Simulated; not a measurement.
Geometry optimisation, UKS PBE/def2-SVP.

Input:

```yaml
crystal:
  periodic: [false, false, false]
  atoms:
    - { symbol: Ge, position_ang: [0.0, 0.0, 0.0] }
    - { symbol: Cl, position_ang: [0.0, 0.0, 2.47] }
    - { symbol: F, position_ang: [1.5842, 0.0, -0.5594] }
    - { symbol: Cl, position_ang: [-1.0456, 1.8115, -0.7393] }
    - { symbol: F, position_ang: [-0.7913, -1.3709, -0.5594] }
    - { symbol: "N", position_ang: [0.0, 0.0, 4.5] }
    - { symbol: H, position_ang: [-0.496, -0.7725, 5.03] }
    - { symbol: H, position_ang: [0.496, 0.7725, 5.03] }
magnetization:
  spin_polarized: true
  initial_magnetization: 1
basis:
  gaussian: { orbitals: def2-SVP }
hamiltonian:
  xc: pbe
relax:
  f_tol: 0.15
  max_steps: 25
  restrain:
    - { distance: [1, 5], at: 1.73, k: 30.0 }
    - { distance: [0, 1], at: 3.42, k: 30.0 }
```

Command:

```bash
$ dft run input.yaml --threads 4 --pin off --max-ram 5120MiB --backend cpu --events-out ev --progress --plain --runs-dir out
```

Task: Where does it end, and by what steps?

Result: It did not converge within its limit. The restraints hold the end off the free minimum; the threshold counts their pulls, which the force column leaves out. Restrained pairs: Cl2–N6 (2.03 → 1.74 Å), Ge1–Cl2 (2.47 → 3.43 Å). After 24 steps the energy has fallen by 0.784 eV (the restraints' own energy left out); Cl2 moved furthest, 2.04 Å.

```
step  energy less start (eV)  largest force component (eV/Å)  accepted
   0                  0.0000                           3.371       yes
   1                  0.4810                           3.038       yes
   2                  0.5078                           3.030       yes
   3                  0.1622                           1.761       yes
   4                 -0.1493                           0.798       yes
   5                 -0.3942                           0.905       yes
   6                 -0.4653                           0.358       yes
   7                 -0.4762                           0.329       yes
   8                 -0.5004                           0.255       yes
   9                 -0.5110                           0.166       yes
  10                 -0.5190                           0.170       yes
  11                 -0.5203                           0.371       yes
  12                 -0.5345                           0.236       yes
  13                 -0.5383                           0.280       yes
  14                 -0.5405                           0.336       yes
  15                 -0.5437                           0.337       yes
  16                 -0.5484                           0.347       yes
  17                 -0.5520                           0.365       yes
  18                 -0.5631                           0.350       yes
  19                 -0.5943                           0.339       yes
  20                 -0.6489                           0.436       yes
  21                 -0.6956                           0.577       yes
  22                 -0.7455                           0.401       yes
  23                 -0.7705                           0.645       yes
  24                 -0.7841                           0.650       yes
```

```xyz
8
Properties=species:S:1:pos:R:3
Ge 0.086 0.425 0.767
Cl 1.453 -0.814 3.655
F 1.352 -0.168 -0.345
Cl -1.249 1.868 -0.292
F -0.935 -1.030 0.923
N -0.010 0.026 3.220
H -0.805 -0.648 3.324
H -0.144 0.783 3.920
```

The run took 65 s on 4 threads of Arm Neoverse V1, with other jobs on the host, peak memory 0.23 GiB.
